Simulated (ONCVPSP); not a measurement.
## fermium ONCV: all-electron and pseudo phase curves

fermium (Fm), optimised norm-conserving Vanderbilt (ONCV), made with ONCVPSP 4.0.1 (PBEsol, scalar-relativistic). Core [Xe] 4f14 5d10, reference 5f12 6s2 6p6 7s0.5 (charge +1.5). Waves: 6s+7s: rc 1.80 bohr, ncon 4, nbas 8, qcut 7.1 1/bohr, 2 projectors; 6p: rc 1.60 bohr, ncon 4, nbas 7, qcut 5.5 1/bohr, 2 projectors, debl 3.2 Ha; d scattering state at 0.14 Ha: rc 1.65 bohr, ncon 5, nbas 8, qcut 6.2 1/bohr, 2 projectors, debl 1.1 Ha; 5f: rc 1.45 bohr, ncon 5, nbas 9, qcut 13.8 1/bohr, 1 projector. Local part: polynomial inside 1.25 bohr (lpopt 5, dvloc0 0 Ha). Core correction: Teter function, fcfact 4.75, rcfact 1.4.

In the d channel the program set the typed energies aside and used 0.050, 1.150 Ha.

The phase is arctan(r·R′/R) of the radial function R(r), unwrapped; energies in Ha, scanned from -4 to 5 Ha. A pole is an energy at which the radial function vanishes at the test radius. The pseudo phase is shifted by a multiple of π to meet the all-electron one at the reference energy, and phase errors are pseudo minus all-electron; the curves can meet again beyond the range given. Levels narrower than the energy grid can be missing from the lists of poles. Where the grid stepped over a known ghost or core level, its pole and its step of π were put in at the level’s energy.

Q: For each channel, where are the poles, and over which energies does the pseudopotential scatter like the atom?

A:

```json
{"channel": "s", "radius (bohr)": "1.82", "reference energy (Ha)": "-0.46", "poles, all-electron": "-1.98", "poles, pseudo": "-3.78, -1.98", "unbroken range about the reference energy with phases within 0.05 rad": "above -3.8", "phase error 1 Ha above the reference energy (rad)": "-0.000"}
{"channel": "p", "radius (bohr)": "1.63", "reference energy (Ha)": "-1.31", "poles, all-electron": "1.23", "poles, pseudo": "1.23, 4.68", "unbroken range about the reference energy with phases within 0.05 rad": "below 4.2", "phase error 1 Ha above the reference energy (rad)": "-0.000"}
{"channel": "d", "radius (bohr)": "1.68", "reference energy (Ha)": "0.05", "poles, all-electron": "3.81", "poles, pseudo": "-3.87, 3.84", "unbroken range about the reference energy with phases within 0.05 rad": "above -3.5", "phase error 1 Ha above the reference energy (rad)": "+0.000"}
{"channel": "f", "radius (bohr)": "1.47", "reference energy (Ha)": "-0.58", "poles, all-electron": "0.31", "poles, pseudo": "0.32", "unbroken range about the reference energy with phases within 0.05 rad": "below 2.6", "phase error 1 Ha above the reference energy (rad)": "+0.003"}
```

Note: ghosts flagged at negative energy: s at -102.9 eV, d at -106.3 eV; GHOST(+) flagged for p at 126.2 eV. A true bound ghost makes a file unfit for plane-wave use.

Phases in the d channel:

| E (Ha) | all-electron | pseudo |
| --- | --- | --- |
| -3.98 | 1.291 | 3.347 |
| -3.74 | 1.274 | 1.387 |
| -3.50 | 1.254 | 1.302 |
| -3.26 | 1.233 | 1.260 |
| -3.02 | 1.209 | 1.227 |
| -2.78 | 1.182 | 1.194 |
| -2.54 | 1.149 | 1.158 |
| -2.30 | 1.110 | 1.117 |
| -2.06 | 1.062 | 1.067 |
| -1.82 | 1.001 | 1.005 |
| -1.58 | 0.923 | 0.926 |
| -1.34 | 0.818 | 0.821 |
| -1.10 | 0.676 | 0.678 |
| -0.86 | 0.480 | 0.481 |
| -0.62 | 0.216 | 0.217 |
| -0.38 | -0.103 | -0.102 |
| -0.14 | -0.424 | -0.424 |
| 0.10 | -0.693 | -0.693 |
| 0.34 | -0.895 | -0.895 |
| 0.58 | -1.041 | -1.041 |
| 0.82 | -1.148 | -1.148 |
| 1.06 | -1.229 | -1.229 |
| 1.30 | -1.291 | -1.291 |
| 1.54 | -1.341 | -1.341 |
| 1.78 | -1.382 | -1.382 |
| 2.02 | -1.416 | -1.416 |
| 2.26 | -1.445 | -1.445 |
| 2.50 | -1.470 | -1.470 |
| 2.74 | -1.492 | -1.492 |
| 2.98 | -1.512 | -1.512 |
| 3.22 | -1.531 | -1.530 |
| 3.46 | -1.548 | -1.546 |
| 3.70 | -1.563 | -1.562 |
| 3.94 | -1.579 | -1.577 |
| 4.18 | -1.593 | -1.591 |
| 4.42 | -1.608 | -1.605 |
| 4.66 | -1.623 | -1.619 |
| 4.90 | -1.637 | -1.632 |

Time and hardware: the ONCVPSP run behind this needed 6.3 s of wall time on one thread (processor not recorded).
